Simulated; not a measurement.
Reaction (redistribution): `C[BH][GaH2]` + `[F][Al]([F])[SiH3]` → `[SiH3][BH][GaH2]` + `[CH3][Al]([F])[F]`

Isolated molecules relaxed with PBE0-D4/def2-TZVP; ΔE leaves out vibrations. CBS: MP2 limit from def2 TZ/QZ plus the TZ coupled-cluster correction, frozen cores. DFT in def2-TZVPP. B3LYP here is the variant with VWN-RPA as its local correlation; programs differ in this. For Ga outer-core shells are correlated without core-valence functions, which leaves a few kJ/mol of doubt a bond. Scalar relativity is left out up to krypton.

Q: Is it downhill or uphill in electronic energy at CCSD(T)/CBS, and by how much? (An estimate is asked.)

A: the program gave: Uphill: ΔE = +0.11 eV.

Q: What do these levels give: LDA (SPW92), PBE-D4, revPBE-D4, B97M-V, PBE0-D4, B3LYP-D4, r2SCANh-D4, ωB97X-V, LC-ωPBE, HF/def2-SVP, SCS-MP2/def2-TZVPP, SCS-MP2/def2-QZVPP? (An estimate is asked.)

A: Computed: LDA (SPW92) 0.19, PBE-D4 0.17, revPBE-D4 0.16, B97M-V 0.10, PBE0-D4 0.17, B3LYP-D4 0.13, r2SCANh-D4 0.11, ωB97X-V 0.15, LC-ωPBE 0.15, HF/def2-SVP 0.16, SCS-MP2/def2-TZVPP 0.11, SCS-MP2/def2-QZVPP 0.11 eV.

Largest T1 diagnostic among the species: 0.015.

Leaving LDA and LC-ωPBE aside and taking each functional with its dispersion term where it has one, the values spread over 0.07 eV, from B97M-V to PBE-D4. In def2-TZVPP, CCSD(T) changes the Hartree–Fock value by −0.04 eV (the triples alone add −0.00 eV) and MP2 changes it by −0.05 eV.

Wall-clock times of runs on species here (7 to 9 atoms): revPBE-D4/def2-TZVPP single point (4 runs), 0.95 to 2.2 s each; PBE0-D4/def2-TZVPP single point (4 runs), 1.3 to 2.7 s each; MP2/def2-QZVPP single point (3 runs), 9 to 14 s each; PBE0-D4/def2-TZVP vibrational analysis (4 runs), 43 to 79 s each. They ran on 2 threads of AMD EPYC 7R13 or AMD EPYC 9R45 (where recorded). Some hosts were shared, so the times are rough. The program was a development build.
